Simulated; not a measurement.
Cn I, configuration [Rn] 5f14 6d10 7s2 (a chosen configuration; the ground configuration is not known). Method: scalar-relativistic Kohn-Sham, HCTH/407, spin-polarised, spherical densities, finite nucleus; Fermi nuclear charge, rms radius 6.07 fm (estimated from 0.836 A^(1/3) + 0.57 fm); computed with a radial shooting solver on a logarithmic mesh with Libxc functionals.

Local quantities along the radius. ELF = 1/(1 + alpha^2) is the electron localisation function; alpha = (tau - tau_W)/tau_unif compares the Pauli kinetic energy density with that of the uniform gas (summed over spins); s = |grad rho|/(2 (3 pi^2)^(1/3) rho^(4/3)) is the reduced gradient. tau is taken from the large components.

r (bohr),ELF,alpha,s
0.001328,0.999,0.02338,0.8699
0.001558,0.999,0.02771,0.8291
0.001814,0.999,0.03307,0.7979
0.002112,0.998,0.04013,0.7738
0.002478,0.997,0.05023,0.7561
0.002885,0.996,0.06355,0.7464
0.003386,0.993,0.08357,0.7436
0.003941,0.988,0.1114,0.7476
0.004625,0.976,0.1555,0.7584
0.005385,0.954,0.2197,0.7732
0.006319,0.904,0.3251,0.7898
0.007356,0.813,0.4796,0.7994
0.008564,0.668,0.7045,0.7910
0.01005,0.495,1.010,0.7445
0.0117,0.376,1.289,0.6514
0.01373,0.333,1.414,0.5133
0.01598,0.375,1.291,0.3861
0.01876,0.492,1.016,0.3038
0.02184,0.626,0.7735,0.2865
0.02562,0.725,0.6163,0.3166
0.02983,0.756,0.5687,0.3714
0.03473,0.718,0.6266,0.4336
0.04075,0.591,0.8319,0.4784
0.04744,0.429,1.153,0.4559
0.05568,0.348,1.369,0.3384
0.06481,0.414,1.189,0.2209
0.07606,0.578,0.8539,0.1971
0.08855,0.684,0.6795,0.2586
0.1039,0.668,0.7047,0.3566
0.121,0.517,0.9657,0.4174
0.1408,0.355,1.347,0.3534
0.1653,0.387,1.258,0.1963
0.1924,0.575,0.8599,0.1689
0.2258,0.698,0.6582,0.2693
0.2628,0.662,0.7145,0.4105
0.3084,0.452,1.101,0.5166
0.3591,0.292,1.556,0.4069
0.4214,0.417,1.183,0.2110
0.4906,0.615,0.7919,0.2260
0.5711,0.644,0.7429,0.3319
0.6702,0.555,0.8957,0.4361
0.7802,0.458,1.088,0.4796
0.9156,0.441,1.126,0.4686
1.066,0.499,1.003,0.4661
1.251,0.550,0.9054,0.5059
1.456,0.550,0.9041,0.5699
1.709,0.524,0.9526,0.6540
1.989,0.497,1.006,0.7625
2.316,0.464,1.075,0.9281
2.718,0.404,1.215,1.209
3.164,0.312,1.487,1.612
3.713,0.197,2.019,2.214
4.322,0.103,2.957,3.137
5.072,0.037,5.098,5.093
5.905,0.009,10.41,8.917
6.929,0.001,27.62,17.30
8.067,0.000,86.37,35.25

On this mesh the ELF has minima near r = 0.014, 0.056, 0.14, 0.36, 0.92 bohr, which separate the shells, and maxima near 0.030 (0.76), 0.089 (0.68), 0.23 (0.70), 0.57 (0.64), 1.5 (0.55).

The run behind this took 0.38 s (wall time) on one thread of Arm Neoverse V2. The host was shared with other jobs.
